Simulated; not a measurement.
Input:
A basis named .json is the Basis Set Exchange file of that set.

Input:
```yaml
crystal:
  periodic: [false, false, false]
  atoms:
    - {symbol: Au, position_ang: [-0.00000000, -0.00000000, -0.38970877]}
    - {symbol: O, position_ang: [0.00000000, 0.00000000, 2.67694241]}
    - {symbol: C, position_ang: [0.00000000, 0.00000000, 1.56190893]}
basis:
  gaussian:
    orbitals: def2-TZVPPD.json
total_charge: 2
magnetization: {spin_polarized: true, initial_magnetization: 1}
correlation: {method: ccsd_t, electrons: outside_noble_gas}
```

Task: What final total energy does it print?

Result: -247.37794 Eh (CCSD(T)/def2-TZVPPD). The basis has 136 functions.

This state (charge 2, doublet) is run at the relaxed geometry of the species with charge 1 and multiplicity 1.
